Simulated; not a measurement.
Results of a calculation; reference values are marked as such.
The ytterbium ion Yb2+, 68 electrons, occupied as [Kr] 4d10 4f14 5s2 5p5.75 6p0.25 (fractional occupations, a model configuration). Code: a radial shooting solver on a logarithmic mesh with Libxc functionals. Model: scalar-relativistic Kohn-Sham, BLYP, spin-polarised, spherical densities, point nucleus; open shells are filled with parallel spins first (spin-orbit coupling, left out, can overturn this in heavy ions).

Local quantities along the radius. ELF = 1/(1 + alpha^2) is the electron localisation function; alpha = (tau - tau_W)/tau_unif compares the Pauli kinetic energy density with that of the uniform gas (summed over spins). tau is taken from the large components.

```
   r/bohr * ELF (the largest magnitude, 0.999, reaches the edge; | marks zero)
0.0007158 |                                                      *
0.0009779 |                                                      *
 0.001336 |                                                      *
 0.001811 |                                                      *
 0.002474 |                                                      *
 0.003379 |                                                      *
 0.004617 |                                                      *
 0.006307 |                                                      *
 0.008616 |                                                     *
  0.01168 |                                                   *
  0.01595 |                                           *
  0.02179 |                         *
  0.02978 |                 *
  0.04068 |                            *
  0.05557 |                                       *
  0.07531 |                                  *
   0.1029 |                  *
   0.1406 |                            *
    0.192 |                                       *
   0.2623 |                    *
   0.3584 |                    *
   0.4857 |                                      *
   0.6636 |                              *
   0.9066 |                  *
    1.239 |                           *
    1.692 |                           *
    2.293 |        *
    3.133 |*
     4.28 | *
    5.847 | *
    7.988 *
```

On this mesh the ELF has minima near r = 0.030, 0.10, 0.31, 0.91 bohr, which separate the shells, and maxima near 0.056 (0.74), 0.19 (0.73), 0.49 (0.71), 1.4 (0.56).

The calculation behind this took 0.37 s (wall time) on one thread (processor not recorded).
